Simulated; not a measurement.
Q: Charge is removed step by step from the 6s1/2 level of neutral europium, starting from [Xe] 4f7 6s2. Calculated with a radial shooting solver on a logarithmic mesh with Libxc functionals: Dirac Kohn-Sham, PBE, spin-unpolarised, spherical densities, finite nucleus; open shells are shared between the two j in proportion to 2j + 1; Fermi nuclear charge, rms radius 5.1115 fm. At the starting occupation the eigenvalue is -3.623 eV. Estimate the energy to remove one whole electron from this level, the eigenvalue at the end, and how far E(n) bends from a straight line.

A: Delta-SCF 6.020 eV; final eigenvalue -8.524 eV; the deviation from the straight line is -0.613 eV at 0.5 electron removed, the largest on the grid computed. Slater's transition state (half an electron removed) gives 5.994 eV. Integrating minus the eigenvalue over the occupation (Janak's theorem) gives 6.020 eV. The mean slope of the eigenvalue, de/dn, is 4.90 eV per electron. Ionisation energy of Eu in the NIST Atomic Spectra Database: 5.670 eV (measured).

Beside tabulated values, note that spin-unpolarised runs miss the spin-polarisation part of the exchange energy of open shells.

Cost: 11 timed runs behind this took 0.14 to 0.16 s of wall time each (median 0.15 s), on one thread (processor not recorded).
